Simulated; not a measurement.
Nudged elastic band run: CH₉NOSi

Input file:

```yaml
crystal:
  periodic: [false, false, false]
  atoms:
    - { symbol: Si, position_ang: [-0.546033, -1.058916, 0.483226] }
    - { symbol: H, position_ang: [0.071434, -1.12683, -0.890908] }
    - { symbol: H, position_ang: [-1.960398, -0.545716, 0.334752] }
    - { symbol: H, position_ang: [0.219976, -0.138223, 1.388477] }
    - { symbol: "N", position_ang: [-0.372385, -2.667304, 1.166213] }
    - { symbol: H, position_ang: [-0.391502, 1.088, -1.706436] }
    - { symbol: O, position_ang: [-0.387932, 1.617406, -0.888108] }
    - { symbol: C, position_ang: [0.916374, 2.143352, -0.723584] }
    - { symbol: H, position_ang: [-0.610373, -2.778357, 2.156637] }
    - { symbol: H, position_ang: [-0.773691, -3.449742, 0.640378] }
    - { symbol: H, position_ang: [1.219186, 2.822106, -1.556508] }
    - { symbol: H, position_ang: [1.698962, 1.353646, -0.614689] }
    - { symbol: H, position_ang: [0.916383, 2.740678, 0.210752] }
basis:
  gaussian: { orbitals: def2-SVP }
hamiltonian:
  xc: pbe
neb:
  order_check: false
  images: 9
  f_tol: 0.03
  max_iterations: 60
  final_atoms:
    - { symbol: Si, position_ang: [-0.9128917, -0.47644242, 0.83711324] }
    - { symbol: H, position_ang: [-0.81954865, 1.01485179, -3.39957252] }
    - { symbol: H, position_ang: [-2.2172223, -0.86553189, 0.21905156] }
    - { symbol: H, position_ang: [-1.0541229, 0.3231336, 2.10553244] }
    - { symbol: "N", position_ang: [-0.0368762, -1.9006483, 1.2915124] }
    - { symbol: H, position_ang: [-0.7594751, 0.84441128, -2.64980938] }
    - { symbol: O, position_ang: [-0.21601689, 0.49588767, -0.36085506] }
    - { symbol: C, position_ang: [1.03419545, 1.13376882, -0.19421633] }
    - { symbol: H, position_ang: [0.69364734, -1.86660207, 2.00472365] }
    - { symbol: H, position_ang: [0.12741907, -2.66071801, 0.6279213] }
    - { symbol: H, position_ang: [1.30724308, 1.6363912, -1.14529267] }
    - { symbol: H, position_ang: [1.84660616, 0.41207502, 0.05693514] }
    - { symbol: H, position_ang: [1.00704365, 1.9095233, 0.60715822] }
  initial_path:
    images:
      - { positions_ang: [[-0.546033, -1.058916, 0.483226], [0.071434, -1.12683, -0.890908], [-1.960398, -0.545716, 0.334752], [0.219976, -0.138223, 1.388477], [-0.372385, -2.667304, 1.166213], [-0.391502, 1.088, -1.706436], [-0.387932, 1.617406, -0.888108], [0.916374, 2.143352, -0.723584], [-0.610373, -2.778357, 2.156637], [-0.773691, -3.449742, 0.640378], [1.219186, 2.822106, -1.556508], [1.698962, 1.353646, -0.614689], [0.916383, 2.740678, 0.210752]] }
      - { positions_ang: [[-0.61029227, -0.9472413, 0.48853913], [-0.0983184, -1.09123466, -0.97497094], [-2.03024791, -0.499957, 0.33792967], [0.07557397, -0.05208648, 1.44909632], [-0.32370027, -2.5352548, 1.10932012], [-0.34856104, 0.82638129, -1.6794415], [-0.2562328, 1.42691128, -0.86153297], [0.94280847, 2.07607429, -0.68439235], [-0.5035471, -2.68183159, 2.09409659], [-0.67005582, -3.32043657, 0.56804216], [1.0890405, 2.79629807, -1.43675635], [1.76653024, 1.41858585, -0.68763314], [0.96700344, 2.58389163, 0.27790526]] }
      - { positions_ang: [[-0.67455154, -0.8355666, 0.49385227], [-0.2680708, -1.05563933, -1.05903388], [-2.10009781, -0.454198, 0.34110735], [-0.06882806, 0.03405004, 1.50971563], [-0.27501554, -2.40320561, 1.05242723], [-0.30562009, 0.56476258, -1.65244701], [-0.1245336, 1.23641657, -0.83495794], [0.96924293, 2.00879657, -0.64520069], [-0.3967212, -2.58530618, 2.03155617], [-0.56642065, -3.19113114, 0.49570633], [0.958895, 2.77049015, -1.3170047], [1.83409847, 1.48352569, -0.76057729], [1.01762388, 2.42710525, 0.34505852]] }
      - { positions_ang: [[-0.73881081, -0.7238919, 0.4991654], [-0.43782321, -1.02004399, -1.14309682], [-2.16994772, -0.408439, 0.34428502], [-0.21323009, 0.12018656, 1.57033495], [-0.2263308, -2.27115641, 0.99553435], [-0.26267913, 0.30314388, -1.62545251], [0.0071656, 1.04592185, -0.8083829], [0.9956774, 1.94151886, -0.60600904], [-0.28989529, -2.48878077, 1.96901576], [-0.46278547, -3.06182571, 0.42337049], [0.8287495, 2.74468222, -1.19725305], [1.90166671, 1.54846554, -0.83352143], [1.06824433, 2.27031888, 0.41221178]] }
      - { positions_ang: [[-0.80307008, -0.6122172, 0.50447853], [-0.60757561, -0.98444865, -1.22715976], [-2.23979763, -0.36268, 0.3474627], [-0.35763212, 0.20632308, 1.63095426], [-0.17764607, -2.13910722, 0.93864147], [-0.21973817, 0.04152517, -1.59845802], [0.1388648, 0.85542714, -0.78180787], [1.02211186, 1.87424115, -0.56681738], [-0.18306939, -2.39225536, 1.90647534], [-0.35915029, -2.93252028, 0.35103465], [0.698604, 2.7188743, -1.0775014], [1.96923494, 1.61340538, -0.90646557], [1.11886477, 2.11353251, 0.47936504]] }
      - { positions_ang: [[-0.86732936, -0.5005425, 0.50979167], [-0.77732801, -0.94885332, -1.3112227], [-2.30964753, -0.31692101, 0.35064037], [-0.50203415, 0.2924596, 1.69157358], [-0.12896134, -2.00705802, 0.88174858], [-0.17679722, -0.22009354, -1.57146352], [0.270564, 0.66493242, -0.75523284], [1.04854633, 1.80696343, -0.52762573], [-0.07624349, -2.29572995, 1.84393493], [-0.25551511, -2.80321485, 0.27869882], [0.56845849, 2.69306637, -0.95774974], [2.03680318, 1.67834523, -0.97940972], [1.16948521, 1.95674613, 0.54651831]] }
      - { positions_ang: [[-0.87644182, -0.49572249, 0.57525598], [-0.78577214, -0.55611229, -1.72889266], [-2.29116249, -0.42664318, 0.32432261], [-0.6124519, 0.2985944, 1.77436535], [-0.11054431, -1.98577608, 0.96370135], [-0.29333279, -0.00719258, -1.78713269], [0.17324782, 0.63112347, -0.67635728], [1.04567615, 1.67232451, -0.46094385], [0.07773468, -2.20990437, 1.87609267], [-0.17892828, -2.77471548, 0.34854331], [0.71621541, 2.48173134, -0.99525833], [1.99876378, 1.42509118, -0.77214075], [1.1369969, 1.94730157, 0.55864629]] }
      - { positions_ang: [[-0.88555429, -0.49090247, 0.6407203], [-0.79421627, -0.16337127, -2.14656262], [-2.27267744, -0.53636536, 0.29800485], [-0.72286965, 0.3047292, 1.85715712], [-0.09212728, -1.96449413, 1.04565411], [-0.40986837, 0.20570839, -2.00280186], [0.07593164, 0.59731452, -0.59748173], [1.04280598, 1.53768559, -0.39426197], [0.23171284, -2.1240788, 1.90825042], [-0.10234144, -2.74621611, 0.41838781], [0.86397233, 2.2703963, -1.03276692], [1.96072437, 1.17183714, -0.56487177], [1.10450858, 1.937857, 0.57077427]] }
      - { positions_ang: [[-0.89466676, -0.48608245, 0.70618461], [-0.80266039, 0.22936975, -2.56423259], [-2.25419239, -0.64608753, 0.27168708], [-0.8332874, 0.310864, 1.9399489], [-0.07371026, -1.94321219, 1.12760687], [-0.52640395, 0.41860935, -2.21847104], [-0.02138454, 0.56350557, -0.51860617], [1.0399358, 1.40304667, -0.32758009], [0.38569101, -2.03825322, 1.94040816], [-0.0257546, -2.71771674, 0.48823231], [1.01172924, 2.05906127, -1.0702755], [1.92268497, 0.9185831, -0.3576028], [1.07202027, 1.92841243, 0.58290225]] }
      - { positions_ang: [[-0.90377923, -0.48126243, 0.77164893], [-0.81110452, 0.62211077, -2.98190255], [-2.23570735, -0.75580971, 0.24536932], [-0.94370515, 0.3169988, 2.02274067], [-0.05529323, -1.92193024, 1.20955963], [-0.64293952, 0.63151031, -2.43414021], [-0.11870072, 0.52969662, -0.43973061], [1.03706563, 1.26840775, -0.26089821], [0.53966917, -1.95242765, 1.97256591], [0.05083223, -2.68921738, 0.5580768], [1.15948616, 1.84772623, -1.10778409], [1.88464556, 0.66532906, -0.15033383], [1.03953196, 1.91896787, 0.59503023]] }
      - { positions_ang: [[-0.9128917, -0.47644242, 0.83711324], [-0.81954865, 1.01485179, -3.39957252], [-2.2172223, -0.86553189, 0.21905156], [-1.0541229, 0.3231336, 2.10553244], [-0.0368762, -1.9006483, 1.2915124], [-0.7594751, 0.84441128, -2.64980938], [-0.21601689, 0.49588767, -0.36085506], [1.03419545, 1.13376882, -0.19421633], [0.69364734, -1.86660207, 2.00472365], [0.12741907, -2.66071801, 0.6279213], [1.30724308, 1.6363912, -1.14529267], [1.84660616, 0.41207502, 0.05693514], [1.00704365, 1.9095233, 0.60715822]] }
```

Command:

```bash
$ dft run input.yaml --threads 2 --pin off --max-ram 3072MiB --backend cpu --events-out ev --progress --plain --runs-dir out
```

Output, in part (warnings, iteration lines, the closing report on the highest movable image, with atoms numbered from 0):

```
NEB end point (image 0): max|allowed force component| = 1.838e-2 eV/Å (the criterion of neb.relax_end_points is 1.000e-2)
NEB end point (image 10): max|allowed force component| = 5.918e-3 eV/Å (the criterion of neb.relax_end_points is 1.000e-2)
NEB iter   1: max|band force component| = 2.016e1 eV/Å  barrier→ = 3.7698 eV  barrier← = 4.4753 eV  Δτ_max = 0.2000 Å  (296 SCF iters)
NEB iter   2: max|band force component| = 2.646e0 eV/Å  barrier→ = 1.2632 eV  barrier← = 1.9688 eV  Δτ_max = 0.2000 Å  (277 SCF iters)
NEB iter   3: max|band force component| = 2.594e0 eV/Å  barrier→ = 1.1778 eV  barrier← = 1.8833 eV  Δτ_max = 0.1976 Å  (274 SCF iters)
NEB iter   4: max|band force component| = 1.083e0 eV/Å  barrier→ = 1.1151 eV  barrier← = 1.8207 eV  Δτ_max = 0.2000 Å  (256 SCF iters)
NEB iter   5: max|band force component| = 2.775e0 eV/Å  barrier→ = 1.1648 eV  barrier← = 1.8703 eV  Δτ_max = 0.1017 Å  (264 SCF iters)
NEB iter   6: max|band force component| = 1.201e0 eV/Å  barrier→ = 1.0800 eV  barrier← = 1.7855 eV  Δτ_max = 0.1670 Å  (258 SCF iters)
NEB iter   7: max|band force component| = 6.638e-1 eV/Å  barrier→ = 1.0752 eV  barrier← = 1.7808 eV  Δτ_max = 0.1978 Å  (253 SCF iters)
NEB iter   8: max|band force component| = 9.399e-1 eV/Å  barrier→ = 1.0498 eV  barrier← = 1.7554 eV  Δτ_max = 0.1015 Å  (259 SCF iters)
NEB iter   9: max|band force component| = 7.893e-1 eV/Å  barrier→ = 1.0232 eV  barrier← = 1.7288 eV  Δτ_max = 0.1004 Å  (259 SCF iters)
NEB iter  10: max|band force component| = 5.698e-1 eV/Å  barrier→ = 0.9561 eV  barrier← = 1.6617 eV  Δτ_max = 0.1014 Å  (254 SCF iters)
NEB iter  11: max|band force component| = 8.251e-1 eV/Å  barrier→ = 0.7710 eV  barrier← = 1.4766 eV  Δτ_max = 0.0502 Å  (255 SCF iters)
NEB iter  12: max|band force component| = 3.985e-1 eV/Å  barrier→ = 0.6690 eV  barrier← = 1.3746 eV  CI = image 3  Δτ_max = 0.1005 Å  (258 SCF iters)
NEB iter  13: max|band force component| = 4.590e-1 eV/Å  barrier→ = 0.7258 eV  barrier← = 1.4314 eV  CI = image 3  Δτ_max = 0.1003 Å  (259 SCF iters)
NEB iter  14: max|band force component| = 8.837e-1 eV/Å  barrier→ = 0.7873 eV  barrier← = 1.4928 eV  CI = image 3  Δτ_max = 0.1014 Å  (256 SCF iters)
NEB iter  15: max|band force component| = 5.870e-1 eV/Å  barrier→ = 0.8908 eV  barrier← = 1.5963 eV  CI = image 3  Δτ_max = 0.1944 Å  (255 SCF iters)
NEB iter  16: max|band force component| = 1.988e0 eV/Å  barrier→ = 1.0552 eV  barrier← = 1.7607 eV  CI = image 3  Δτ_max = 0.1024 Å  (262 SCF iters)
NEB iter  17: max|band force component| = 1.632e0 eV/Å  barrier→ = 1.0832 eV  barrier← = 1.7888 eV  CI = image 3  Δτ_max = 0.2000 Å  (258 SCF iters)
NEB iter  18: max|band force component| = 9.545e-1 eV/Å  barrier→ = 1.0603 eV  barrier← = 1.7659 eV  CI = image 3  Δτ_max = 0.2000 Å  (256 SCF iters)
NEB iter  19: max|band force component| = 8.716e-1 eV/Å  barrier→ = 1.1018 eV  barrier← = 1.8073 eV  CI = image 3  Δτ_max = 0.0991 Å  (249 SCF iters)
NEB iter  20: max|band force component| = 7.129e-1 eV/Å  barrier→ = 1.0772 eV  barrier← = 1.7827 eV  CI = image 3  Δτ_max = 0.0988 Å  (248 SCF iters)
NEB iter  21: max|band force component| = 2.827e-1 eV/Å  barrier→ = 1.0690 eV  barrier← = 1.7746 eV  CI = image 3  Δτ_max = 0.0743 Å  (237 SCF iters)
NEB iter  22: max|band force component| = 2.608e-1 eV/Å  barrier→ = 1.0552 eV  barrier← = 1.7608 eV  CI = image 3  Δτ_max = 0.0552 Å  (252 SCF iters)
NEB iter  23: max|band force component| = 1.573e-1 eV/Å  barrier→ = 1.0523 eV  barrier← = 1.7579 eV  CI = image 3  Δτ_max = 0.0563 Å  (240 SCF iters)
NEB iter  24: max|band force component| = 9.763e-2 eV/Å  barrier→ = 1.0494 eV  barrier← = 1.7549 eV  CI = image 3  Δτ_max = 0.1031 Å  (237 SCF iters)
NEB iter  25: max|band force component| = 2.029e-1 eV/Å  barrier→ = 1.0476 eV  barrier← = 1.7531 eV  CI = image 3  Δτ_max = 0.0500 Å  (244 SCF iters)
NEB iter  26: max|band force component| = 8.861e-2 eV/Å  barrier→ = 1.0421 eV  barrier← = 1.7477 eV  CI = image 3  Δτ_max = 0.0501 Å  (246 SCF iters)
NEB iter  27: max|band force component| = 1.269e-1 eV/Å  barrier→ = 1.0402 eV  barrier← = 1.7458 eV  CI = image 3  Δτ_max = 0.0250 Å  (235 SCF iters)
NEB iter  28: max|band force component| = 7.957e-2 eV/Å  barrier→ = 1.0389 eV  barrier← = 1.7444 eV  CI = image 3  Δτ_max = 0.0500 Å  (240 SCF iters)
NEB iter  29: max|band force component| = 1.196e-1 eV/Å  barrier→ = 1.0374 eV  barrier← = 1.7429 eV  CI = image 3  Δτ_max = 0.0250 Å  (235 SCF iters)
NEB iter  30: max|band force component| = 6.526e-2 eV/Å  barrier→ = 1.0367 eV  barrier← = 1.7423 eV  CI = image 3  Δτ_max = 0.0250 Å  (235 SCF iters)
NEB iter  31: max|band force component| = 5.113e-2 eV/Å  barrier→ = 1.0363 eV  barrier← = 1.7418 eV  CI = image 3  Δτ_max = 0.0250 Å  (235 SCF iters)
NEB iter  32: max|band force component| = 3.214e-2 eV/Å  barrier→ = 1.0360 eV  barrier← = 1.7415 eV  CI = image 3  Δτ_max = 0.0501 Å  (235 SCF iters)
NEB iter  33: max|band force component| = 9.552e-2 eV/Å  barrier→ = 1.0364 eV  barrier← = 1.7420 eV  CI = image 3  Δτ_max = 0.0250 Å  (231 SCF iters)
NEB iter  34: max|band force component| = 8.240e-2 eV/Å  barrier→ = 1.0355 eV  barrier← = 1.7411 eV  CI = image 3  Δτ_max = 0.0250 Å  (241 SCF iters)
NEB iter  35: max|band force component| = 4.990e-2 eV/Å  barrier→ = 1.0352 eV  barrier← = 1.7407 eV  CI = image 3  Δτ_max = 0.0501 Å  (236 SCF iters)
NEB iter  36: max|band force component| = 6.698e-2 eV/Å  barrier→ = 1.0351 eV  barrier← = 1.7406 eV  CI = image 3  Δτ_max = 0.0250 Å  (235 SCF iters)
NEB iter  37: max|band force component| = 6.194e-2 eV/Å  barrier→ = 1.0351 eV  barrier← = 1.7406 eV  CI = image 3  Δτ_max = 0.0249 Å  (231 SCF iters)
NEB iter  38: max|band force component| = 4.991e-2 eV/Å  barrier→ = 1.0350 eV  barrier← = 1.7406 eV  CI = image 3  Δτ_max = 0.0250 Å  (205 SCF iters)
NEB iter  39: max|band force component| = 4.107e-2 eV/Å  barrier→ = 1.0350 eV  barrier← = 1.7406 eV  CI = image 3  Δτ_max = 0.0250 Å  (204 SCF iters)
NEB iter  40: max|band force component| = 3.321e-2 eV/Å  barrier→ = 1.0350 eV  barrier← = 1.7406 eV  CI = image 3  Δτ_max = 0.0499 Å  (204 SCF iters)
NEB iter  41: max|band force component| = 2.172e-2 eV/Å  barrier→ = 1.0350 eV  barrier← = 1.7406 eV  CI = image 3  Δτ_max = 0.0000 Å  (447 SCF iters)
Total energy: -12581.18247667 eV, -462.3499281859 hartree
Atom 0 at    -0.942061    -0.449753     0.385751 Å, force     0.000219    -0.000146    -0.000026 eV/Å
Atom 1 at    -0.857015    -0.934524    -1.321453 Å, force     0.000579     0.000358     0.000361 eV/Å
Atom 2 at    -2.448040    -0.491623     0.311085 Å, force     0.000223    -0.000087    -0.000075 eV/Å
Atom 3 at    -0.695068     0.346858     1.665428 Å, force    -0.000027    -0.000209     0.000413 eV/Å
Atom 4 at     0.097203    -1.796257     0.737128 Å, force    -0.000747     0.000567     0.000540 eV/Å
Atom 5 at    -0.394651     0.118825    -1.384770 Å, force    -0.001496     0.001415     0.000715 eV/Å
Atom 6 at    -0.282522     1.008117    -0.676737 Å, force     0.001767    -0.002370    -0.001901 eV/Å
Atom 7 at     1.007665     1.582834    -0.439645 Å, force    -0.000421     0.000665     0.000420 eV/Å
Atom 8 at     0.355019    -1.993371     1.707114 Å, force     0.000108    -0.000330    -0.000347 eV/Å
Atom 9 at     0.140734    -2.621147     0.135639 Å, force    -0.000051     0.000093    -0.000047 eV/Å
Atom 10 at     1.234134     2.303125    -1.250339 Å, force    -0.000131    -0.000128     0.000005 eV/Å
Atom 11 at     1.800081     0.804367    -0.396260 Å, force     0.000033     0.000138    -0.000012 eV/Å
Atom 12 at     0.984521     2.122649     0.527260 Å, force    -0.000056     0.000033    -0.000046 eV/Å
Dipole moment:     0.477222     0.005621     0.002633 e Å
```

The forces met the threshold. A vibrational analysis at the climbing image gives one clearly imaginary mode, 976i cm⁻¹: a first-order saddle point. The orbitals stay closed-shell, which can raise the energy where a bond breaks towards radicals; this wasn't checked here.

Final band (atoms are numbered from 1 in the order of the input):

```json
{"image": "0", "path coordinate (Å)": "0.00", "energy (eV)": "0.00", "Si1–H2 (Å)": "1.51", "H6–O7 (Å)": "0.97", "Si1–O7 (Å)": "3.01"}
{"image": "1", "path coordinate (Å)": "1.48", "energy (eV)": "0.06", "Si1–H2 (Å)": "1.51", "H6–O7 (Å)": "0.97", "Si1–O7 (Å)": "3.18"}
{"image": "2", "path coordinate (Å)": "2.95", "energy (eV)": "0.27", "Si1–H2 (Å)": "1.52", "H6–O7 (Å)": "0.98", "Si1–O7 (Å)": "2.90"}
{"image": "3", "path coordinate (Å)": "4.43", "energy (eV)": "1.04", "Si1–H2 (Å)": "1.78", "H6–O7 (Å)": "1.14", "Si1–O7 (Å)": "1.92"}
{"image": "4", "path coordinate (Å)": "5.20", "energy (eV)": "-0.09", "Si1–H2 (Å)": "2.33", "H6–O7 (Å)": "1.74", "Si1–O7 (Å)": "1.73"}
{"image": "5", "path coordinate (Å)": "5.96", "energy (eV)": "-0.59", "Si1–H2 (Å)": "3.04", "H6–O7 (Å)": "2.18", "Si1–O7 (Å)": "1.69"}
{"image": "6", "path coordinate (Å)": "6.73", "energy (eV)": "-0.68", "Si1–H2 (Å)": "3.63", "H6–O7 (Å)": "2.46", "Si1–O7 (Å)": "1.69"}
{"image": "7", "path coordinate (Å)": "7.50", "energy (eV)": "-0.69", "Si1–H2 (Å)": "4.02", "H6–O7 (Å)": "2.47", "Si1–O7 (Å)": "1.69"}
{"image": "8", "path coordinate (Å)": "8.27", "energy (eV)": "-0.70", "Si1–H2 (Å)": "4.24", "H6–O7 (Å)": "2.43", "Si1–O7 (Å)": "1.69"}
{"image": "9", "path coordinate (Å)": "9.04", "energy (eV)": "-0.70", "Si1–H2 (Å)": "4.39", "H6–O7 (Å)": "2.39", "Si1–O7 (Å)": "1.69"}
{"image": "10", "path coordinate (Å)": "9.81", "energy (eV)": "-0.71", "Si1–H2 (Å)": "4.49", "H6–O7 (Å)": "2.38", "Si1–O7 (Å)": "1.69"}
```

Time of the run: 11 min on 2 threads of Arm Neoverse V1 (shared host), peak memory 0.14 GiB.
